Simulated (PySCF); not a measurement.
Structure problem from calculated spectra and properties.

Formula: C4H8OP2Si.

| Quantity | Value |
| --- | --- |
| 13C NMR | chemical shifts (computed TMS as zero) by class: 154.7 (1 C), 153.6 (1 C), 129.2 (1 C), 117.8 (1 C) ppm [GIAO PBE0/pcSseg-1] |
| 1H NMR | chemical shifts (computed TMS as zero) by class: 7.81 (1 H), 7.24 (1 H), 6.76 (1 H), 5.35 (1 H), 1.34 (4 H) ppm [GIAO PBE0/pcSseg-1] |
| Dipole | 0.97 D [PBE0/def2-SVPD] |
| Polarisability | 131.2 au [PBE0/def2-SVPD] |
| NMR, other nuclei | isotropic shieldings of nuclei other than C and H, by class: 13 (1 O), 383 (1 Si), 579 (2 P) ppm [GIAO PBE0/pcSseg-1] |
| Rotational structure | rotational constants A, B, C: 1.560, 0.880, 0.594 GHz [GFN2-xTB] |
| UV, first state | lowest singlet excitation: 5.47 eV (227 nm, f = 0.220) [TDDFT PBE0/def2-SVPD] |

Electronic properties: PySCF, gas phase, density fitting. Levels stand in brackets. NMR shifts are as computed; neighbouring signals can stand in another order in a measured spectrum. Isolated species at its GFN2-xTB geometry (one conformer only). Each NMR value is the plain mean over a class of atoms that symmetry, rotation or inversion makes alike.

Question: Propose a structure and show how it fits.

Answer: Numbering: `[PH2:1][SiH:2]([PH2:3])[c:4]1[cH:5][cH:6][cH:7][o:8]1`. 4 carbons fall into 4 classes; from least to most shielded: substituted aromatic carbon [C4] (154.7 ppm), aromatic CH next to a ring oxygen [C7] (153.6 ppm), aromatic CH carbon [C5] (129.2 ppm), aromatic CH carbon [C6] (117.8 ppm). Hydrogen classes from least to most shielded: 1 H on an aromatic CH next to a ring oxygen, C7 (7.81 ppm), 1 H on an aromatic CH carbon, C5 (7.24 ppm), 1 H on an aromatic CH carbon, C6 (6.76 ppm), 1 H on an SiH silicon, Si2 (5.35 ppm), 4 H on 2 like atoms (three-coordinate phosphorus), P1/P3 (1.34 ppm). The other shieldings belong to: 13 ppm, furan-type oxygen [O8]; 383 ppm, SiH silicon [Si2]; 579 ppm, three-coordinate phosphorus [P1/P3]. The optimised geometry has point group C1 and is an asymmetric top. Structure: `P[SiH](P)c1ccco1`. The assignments are read from this structure; whether some other isomer fits the data as well wasn't checked.

The values belong to the conformer `[PH2:1][SiH:2]([PH2:3])[c:4]1[cH:5][cH:6][cH:7][o:8]1`: P1–Si2–C4–C5 -157°, H–P1–Si2–P3 -54°, H–P1–Si2–P3 39°, H–P3–Si2–P1 -58°, H–P3–Si2–P1 34°.

Wall times with 16 atoms in the input: PBE0/pcSseg-1 NMR shielding, 31 s; TDDFT PBE0/def2-SVPD, 46 s. They ran on one thread of Arm Neoverse V1. Each time covers all that its run computed. The hosts were shared with other jobs, which can slow a run.
